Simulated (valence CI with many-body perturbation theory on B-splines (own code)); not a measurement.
**Bh24+: electric-dipole lines**

Calculated by relativistic CI+MBPT: five valence electrons over a frozen Dirac-Fock core [Xe] 4f14 5d10, a basis of 7 s, 7 p, 7 d, 7 f, 4 g, 2 h functions for each j, with the one-electron correlation potential Σ1, the two-electron term Σ2, the three-electron term Σ3, Breit, model QED; selected CI, second order for the rest, scaled by the run's own slope (own B-spline code, finite nucleus).

No measured spectrum was set against this ion. As an estimate, terms of the open shell hold to a few per cent of their energy, and close levels can change places; configurations with another count of f electrons can be misplaced by thousands of cm⁻¹. Core correlation moves these levels by up to 14000 cm⁻¹, and in measured spectra 5 to 20 % of such shifts remained as error; rates that hang on mixing are uncertain with them. Among the levels kept, up to 340 cm⁻¹ of a level comes from second order outside the variational space, and about a tenth of that is noise between levels of different J, which matters for small intervals. The start configuration was taken from a lighter ion of the sequence.

Lines 51 to 100 of 175 in falling wavelength, among levels below 132430 cm⁻¹, chosen from the strongest by gf and those to the six lowest levels. Wavelengths and rates use the calculated energies, so an error of 2000 cm⁻¹ moves a line at 434.4 nm by 8.7 % and its rate by three times that or more. Electric multipoles are in the length gauge, E1 and E2 with the static RPA response of the core. Weak lines are less certain than strong ones. Lines between different terms over intervals too small for the method are left out, as are lines whose strength nearly cancels. The highest levels of a list are the least certain.

Levels are named by their leading jj configuration (3d3/2^4 stands for four electrons in 3d with j = 3/2), which in mixed levels can hold well under half, so a name can repeat and another be missing. Letters in brackets count levels of one name in rising energy.

| λ vac (nm) | Upper | Lower | A (s⁻¹) | log gf | Branch % |
| --- | --- | --- | --- | --- | --- |
| 434.4 | (5f5/2^4 6s) J=3/2 | (5f5/2^2 5f7/2 6s^2) J=3/2 [a] | 1.69e+02 | -5.72 | 0.2 |
| 429.9 | (5f5/2^4 6s) J=3/2 | (5f5/2^2 5f7/2 6s^2) J=5/2 [a] | 1.07e+03 | -4.92 | 1.2 |
| 418.9 | (5f5/2^4 6s) J=7/2 | (5f5/2^3 6s^2) J=5/2 | 1.96e+00 | -7.38 | 1.9 |
| 412.0 | (5f5/2^3 5f7/2 6s) J=7/2 [c] | (5f5/2 5f7/2^2 6s^2) J=7/2 | 3.08e+01 | -6.20 | 0.0 |
| 407.5 | (5f5/2 5f7/2^2 6s^2) J=11/2 [b] | (5f5/2^3 5f7/2 6s) J=11/2 [a] | 2.29e+01 | -6.16 | 1.6 |
| 401.0 | (5f5/2^4 6s) J=5/2 | (5f5/2^2 5f7/2 6s^2) J=7/2 [a] | 2.33e+02 | -5.47 | 0.2 |
| 391.0 | (5f5/2^3 5f7/2 6s) J=15/2 [b] | (5f5/2 5f7/2^2 6s^2) J=15/2 | 2.16e+03 | -4.10 | 5.9 |
| 383.5 | (5f5/2 5f7/2^2 6s^2) J=3/2 [a] | (5f5/2^4 6s) J=3/2 | 1.44e+02 | -5.90 | 4.6 |
| 371.6 | (5f5/2^3 5f7/2 6s) J=7/2 [c] | (5f5/2 5f7/2^2 6s^2) J=9/2 [a] | 4.12e+02 | -5.17 | 0.6 |
| 370.1 | (5f5/2^3 5f7/2 6s) J=15/2 [a] | (5f5/2 5f7/2^2 6s^2) J=13/2 [a] | 6.86e+01 | -5.65 | 11.1 |
| 366.4 | (5f5/2^4 6s) J=5/2 | (5f5/2^2 5f7/2 6s^2) J=5/2 [a] | 6.66e+01 | -6.09 | 0.1 |
| 364.0 | (5f5/2^3 5f7/2 6s) J=1/2 | (5f5/2^2 5f7/2 6s^2) J=3/2 [b] | 1.15e+03 | -5.34 | 6.0 |
| 362.9 | (5f5/2^3 5f7/2 6s) J=1/2 | (5f5/2^2 5f7/2 6s^2) J=1/2 | 2.70e+03 | -4.97 | 14.1 |
| 353.6 | (5f5/2 5f7/2^2 6s^2) J=13/2 [b] | (5f5/2^3 5f7/2 6s) J=11/2 [a] | 2.20e+01 | -6.24 | 2.0 |
| 338.6 | (5f5/2^2 5f7/2 6s^2) J=7/2 [c] | (5f5/2^4 6s) J=5/2 | 9.97e+01 | -5.86 | 7.2 |
| 327.1 | (5f5/2^3 5f7/2 6s) J=11/2 [b] | (5f5/2 5f7/2^2 6s^2) J=13/2 [a] | 3.52e+02 | -5.17 | 1.6 |
| 323.1 | (5f5/2 5f7/2^2 6s^2) J=9/2 [a] | (5f5/2^4 6s) J=9/2 | 8.94e+01 | -5.85 | 2.8 |
| 321.9 | (5f5/2^3 5f7/2 6s) J=7/2 [a] | (5f5/2^2 5f7/2 6s^2) J=5/2 [b] | 8.28e+02 | -4.99 | 2.0 |
| 315.8 | (5f5/2^3 5f7/2 6s) J=13/2 [a] | (5f5/2^2 5f7/2 6s^2) J=11/2 [b] | 1.23e+02 | -5.59 | 10.1 |
| 313.4 | (5f5/2^3 5f7/2 6s) J=9/2 [a] | (5f5/2^2 5f7/2 6s^2) J=7/2 [b] | 7.70e+01 | -5.95 | 0.1 |
| 306.8 | (5f5/2^4 6s) J=9/2 | (5f5/2^2 5f7/2 6s^2) J=11/2 [a] | 2.74e+01 | -6.41 | 0.4 |
| 306.0 | (5f5/2^3 5f7/2 6s) J=3/2 [a] | (5f5/2^2 5f7/2 6s^2) J=3/2 [b] | 2.46e+03 | -4.86 | 5.0 |
| 305.5 | (5f5/2^3 5f7/2 6s) J=3/2 [a] | (5f5/2^2 5f7/2 6s^2) J=5/2 [b] | 5.91e+02 | -5.48 | 1.2 |
| 305.3 | (5f5/2^3 5f7/2 6s) J=3/2 [a] | (5f5/2^2 5f7/2 6s^2) J=1/2 | 3.57e+03 | -4.70 | 7.3 |
| 302.1 | (5f5/2^3 5f7/2 6s) J=7/2 [b] | (5f5/2^2 5f7/2 6s^2) J=9/2 [b] | 3.73e+02 | -5.39 | 0.8 |
| 298.9 | (5f5/2^3 5f7/2 6s) J=9/2 [b] | (5f5/2^2 5f7/2 6s^2) J=9/2 [b] | 2.18e+02 | -5.53 | 1.2 |
| 297.7 | (5f5/2 5f7/2^2 6s^2) J=7/2 | (5f5/2^4 6s) J=9/2 | 2.32e+01 | -6.61 | 0.8 |
| 297.7 | (5f5/2 5f7/2^2 6s^2) J=5/2 | (5f5/2^4 6s) J=3/2 | 3.31e+01 | -6.58 | 1.7 |
| 281.4 | (5f5/2^3 5f7/2 6s) J=5/2 [a] | (5f5/2^2 5f7/2 6s^2) J=3/2 [b] | 2.42e+03 | -4.76 | 2.9 |
| 281.0 | (5f5/2^3 5f7/2 6s) J=5/2 [a] | (5f5/2^2 5f7/2 6s^2) J=5/2 [b] | 2.82e+03 | -4.70 | 3.4 |
| 279.8 | (5f5/2 5f7/2^2 6s^2) J=11/2 [a] | (5f5/2^4 6s) J=9/2 | 3.17e+01 | -6.35 | 1.7 |
| 273.4 | (5f5/2^3 5f7/2 6s) J=13/2 [b] | (5f5/2 5f7/2^2 6s^2) J=13/2 [a] | 2.74e+02 | -5.37 | 2.0 |
| 257.6 | (5f5/2^3 5f7/2 6s) J=11/2 [a] | (5f5/2^2 5f7/2 6s^2) J=13/2 | 1.30e+02 | -5.81 | 6.6 |
| 256.6 | (5f5/2 5f7/2^2 6s^2) J=1/2 | (5f5/2^4 6s) J=3/2 | 1.16e+03 | -5.64 | 37.0 |
| 255.7 | (5f5/2^3 5f7/2 6s) J=9/2 [b] | (5f5/2^2 5f7/2 6s^2) J=11/2 [b] | 6.52e+02 | -5.19 | 3.5 |
| 254.5 | (5f5/2^3 5f7/2 6s) J=15/2 [b] | (5f5/2 5f7/2^2 6s^2) J=13/2 [a] | 1.26e+03 | -4.71 | 3.4 |
| 254.1 | (5f5/2^3 5f7/2 6s) J=7/2 [a] | (5f5/2^2 5f7/2 6s^2) J=7/2 [b] | 3.51e+03 | -4.57 | 8.3 |
| 250.7 | (5f5/2^3 5f7/2 6s) J=7/2 [b] | (5f5/2^2 5f7/2 6s^2) J=5/2 [b] | 1.66e+04 | -3.90 | 34.1 |
| 247.0 | (5f5/2^3 5f7/2 6s) J=13/2 [a] | (5f5/2^2 5f7/2 6s^2) J=15/2 | 3.82e+02 | -5.31 | 31.3 |
| 246.9 | (5f5/2^3 5f7/2 6s) J=9/2 [a] | (5f5/2^2 5f7/2 6s^2) J=7/2 [a] | 1.06e+04 | -4.02 | 19.4 |
| 239.9 | (5f5/2 5f7/2^2 6s^2) J=3/2 [b] | (5f5/2^4 6s) J=5/2 | 8.66e+02 | -5.52 | 19.6 |
| 238.8 | (5f5/2^3 5f7/2 6s) J=5/2 [b] | (5f5/2^2 5f7/2 6s^2) J=3/2 [b] | 3.72e+02 | -5.72 | 2.3 |
| 238.5 | (5f5/2^3 5f7/2 6s) J=5/2 [b] | (5f5/2^2 5f7/2 6s^2) J=5/2 [b] | 2.66e+03 | -4.87 | 16.5 |
| 237.5 | (5f5/2^3 5f7/2 6s) J=11/2 [b] | (5f5/2^2 5f7/2 6s^2) J=11/2 [b] | 8.37e+02 | -5.07 | 3.8 |
| 233.2 | (5f5/2 5f7/2^2 6s^2) J=9/2 [a] | (5f5/2^4 6s) J=7/2 | 5.90e+01 | -6.32 | 1.8 |
| 232.9 | (5f5/2^4 6s) J=1/2 | (5f5/2^2 5f7/2 6s^2) J=3/2 [b] | 2.96e+03 | -5.32 | 15.1 |
| 232.5 | (5f5/2^4 6s) J=1/2 | (5f5/2^2 5f7/2 6s^2) J=1/2 | 1.21e+04 | -4.71 | 61.6 |
| 228.3 | (5f5/2^3 5f7/2 6s) J=7/2 [c] | (5f5/2^2 5f7/2 6s^2) J=9/2 [b] | 6.72e+02 | -5.38 | 1.0 |
| 227.9 | (5f5/2^3 5f7/2 6s) J=5/2 [a] | (5f5/2^2 5f7/2 6s^2) J=7/2 [b] | 2.21e+02 | -5.99 | 0.3 |
| 222.9 | (5f5/2^2 5f7/2 6s^2) J=7/2 [c] | (5f5/2^4 6s) J=9/2 | 3.15e+02 | -5.73 | 22.7 |

Q: How does gf follow from A for the line at 233.2 nm?

A: gf = 1.4992 × (2J+1)_upper × A / σ², with σ = 42873 cm⁻¹ and 2J+1 = 10: gf = 4.81e-07.

Timing: the calculation behind this took 24 min of wall time on one thread of Intel Xeon at 2.3 GHz. The host was shared with other jobs, which can slow a run.
